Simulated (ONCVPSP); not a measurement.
**protactinium ONCV: all-electron and pseudo phase curves**

| Item | Value |
| --- | --- |
| Element | protactinium |
| Generator | ONCVPSP 4.0.1 |
| Type | optimised norm-conserving Vanderbilt (ONCV) |
| Functional | LDA (Perdew-Zunger) |
| Relativity | scalar-relativistic |
| Frozen core | [Xe] 4f14 5d10 |
| Valence charge | 13 |
| Reference configuration | 5f2 6s2 6p6 6d1 7s2 |
| Partial waves | 6s+7s: rc 2.80 bohr, ncon 4, nbas 7, qcut 3.9 1/bohr, 2 projectors; 6p: rc 2.25 bohr, ncon 3, nbas 6, qcut 6.4 1/bohr, 2 projectors, debl 0.5 Ha; 6d: rc 3.10 bohr, ncon 4, nbas 8, qcut 3.2 1/bohr, 2 projectors, debl 2.8 Ha; 5f: rc 1.80 bohr, ncon 4, nbas 8, qcut 9.1 1/bohr, 2 projectors, debl 2.8 Ha |
| Local potential | polynomial inside 1.25 bohr (lpopt 5, dvloc0 1 Ha) |
| Core correction | polynomial model core, fcfact 0.15 |

In the p channel the program set the typed energies aside and used -0.828, 0.250 Ha.

The phase is arctan(r·R′/R) of the radial function R(r), unwrapped; energies in Ha, scanned from -3 to 5 Ha. A pole is an energy at which the radial function vanishes at the test radius. The pseudo phase is shifted by a multiple of π to meet the all-electron one at the reference energy, and phase errors are pseudo minus all-electron; the curves can meet again beyond the range given. Levels narrower than the energy grid can be missing from the lists of poles.

```csv
channel,radius (bohr),reference energy (Ha),"poles, all-electron","poles, pseudo",unbroken range about the reference energy with phases within 0.05 rad,phase error 1 Ha above the reference energy (rad)
s,2.84,-0.16,"-1.62, 1.72","-1.62, 1.66, 4.49",below 2.5,-0.002
p,2.29,-0.83,-0.09,-0.09,the whole range,+0.000
d,3.14,-0.09,"0.38, 3.14","0.38, 3.13, 3.83",below 3.6,-0.004
f,1.82,-0.09,0.65,0.65,the whole range,+0.000
```

Note: ghosts flagged at negative energy: s at -114.8 eV; GHOST(+) flagged for p at 3.2 eV, d at 102.3 eV. A true bound ghost makes a file unfit for plane-wave use.

Phases in the p channel:

```json
{"E (Ha)": "-2.98", "all-electron": "1.281", "pseudo": "1.280"}
{"E (Ha)": "-2.54", "all-electron": "1.220", "pseudo": "1.219"}
{"E (Ha)": "-2.10", "all-electron": "1.103", "pseudo": "1.103"}
{"E (Ha)": "-1.66", "all-electron": "0.789", "pseudo": "0.789"}
{"E (Ha)": "-1.22", "all-electron": "-0.407", "pseudo": "-0.408"}
{"E (Ha)": "-0.78", "all-electron": "-1.266", "pseudo": "-1.266"}
{"E (Ha)": "-0.34", "all-electron": "-1.499", "pseudo": "-1.499"}
{"E (Ha)": "0.10", "all-electron": "-1.613", "pseudo": "-1.613"}
{"E (Ha)": "0.54", "all-electron": "-1.700", "pseudo": "-1.700"}
{"E (Ha)": "0.98", "all-electron": "-1.799", "pseudo": "-1.798"}
{"E (Ha)": "1.42", "all-electron": "-1.957", "pseudo": "-1.956"}
{"E (Ha)": "1.86", "all-electron": "-2.353", "pseudo": "-2.349"}
{"E (Ha)": "2.30", "all-electron": "-3.488", "pseudo": "-3.481"}
{"E (Ha)": "2.74", "all-electron": "-4.207", "pseudo": "-4.207"}
{"E (Ha)": "3.18", "all-electron": "-4.433", "pseudo": "-4.434"}
{"E (Ha)": "3.62", "all-electron": "-4.536", "pseudo": "-4.538"}
{"E (Ha)": "4.06", "all-electron": "-4.596", "pseudo": "-4.599"}
{"E (Ha)": "4.50", "all-electron": "-4.638", "pseudo": "-4.641"}
{"E (Ha)": "4.94", "all-electron": "-4.669", "pseudo": "-4.673"}
```

The ONCVPSP run behind this took 4.9 s (wall time) on one thread (processor not recorded).
